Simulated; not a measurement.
`[AlH2][S][AlH][SiH3]` + `N=C[SiH3]` → `[AlH2]/[N]=C\[SiH3]` + `[SiH3][AlH][SH]` at 500 K and 1 bar (ligand exchange at the Al–S bond).

Computed with an electronic-structure code on PBE0-D4/def2-TZVP structures; ΔE is electronic, products minus reactants. CCSD(T)/CBS is the MP2 limit (def2-TZVPP, def2-QZVPP) plus CCSD(T) − MP2 in def2-TZVPP, frozen cores. One conformer a species, not always the lowest. Close contacts that the SMILES don't draw, and that count in the energies: H···Al 2.01 Å in `[AlH2][S][AlH][SiH3]`.

```
               species  CCSD(T)/CBS energy (Eh)  H − E (kJ/mol)  S (J/(mol·K))
`[AlH2][S][AlH][SiH3]`              -1174.55075           180.4          443.9
           `N=C[SiH3]`               -384.79808           178.1          332.3
 `[AlH2]/[N]=C\[SiH3]`               -627.42847           200.4          412.9
     `[SiH3][AlH][SH]`               -931.90162           149.9          399.6
```

H − E and S are ideal-gas, rigid-rotor, harmonic terms from PBE0-D4/def2-TZVP, for one conformer and one mirror image of each species. 1 Eh = 2625.50 kJ/mol, R = 8.31446 J/(mol·K).

Task: By hand: ΔE, ΔH, ΔS and ΔG.

Result: ΔE = (-627.42847) + (-931.90162) − (-1174.55075) − (-384.79808) = 0.01874 Eh = 49.2 kJ/mol. Δ(H − E) = 200.4 + 149.9 − 180.4 − 178.1 = -8.2, so ΔH = 41.0 kJ/mol. ΔS = 412.9 + 399.6 − 443.9 − 332.3 = 36.3 J/(mol·K). ΔG = 41.0 − 500 × (36.3)/1000 = 22.9 kJ/mol.

Task: By hand: the equilibrium constant, and the temperature at which ΔG would vanish if ΔH and ΔS stayed fixed.

Result: log₁₀ K = −ΔG/(RT ln 10) = -2.4. ΔG = 0 at ΔH/ΔS = 1129 K.

TΔS isn't small against ΔH here. A doubt of 5 kJ/mol in ΔE shifts log₁₀ K by 0.5 here. Other conformers and mirror images would add mixing entropy, several J/(mol·K) or more a flexible species. Modes under 60 cm⁻¹, often nearly free rotors, make the harmonic entropy too high. These are equilibria of isolated gas molecules and say nothing of rates. Largest T1 diagnostic: 0.015 (customary marks: 0.02 for closed shells, 0.045 for open ones).

Wall times of runs on species here (8 to 10 atoms): PBE0-D4/def2-TZVPP single point (4 runs), 1.8 to 8.5 s each; MP2/def2-QZVPP single point (4 runs), 11 to 48 s each; CCSD(T)/def2-TZVPP single point (4 runs), 20 s to 10 min each; PBE0-D4/def2-TZVP relaxation (4 runs), 15 s to 2.3 min each; PBE0-D4/def2-TZVP vibrational analysis (4 runs), 52 s to 4.4 min each. They ran on 2 threads of Arm Neoverse V1 or Arm Neoverse V2. The hosts were shared, and the program was a development build.
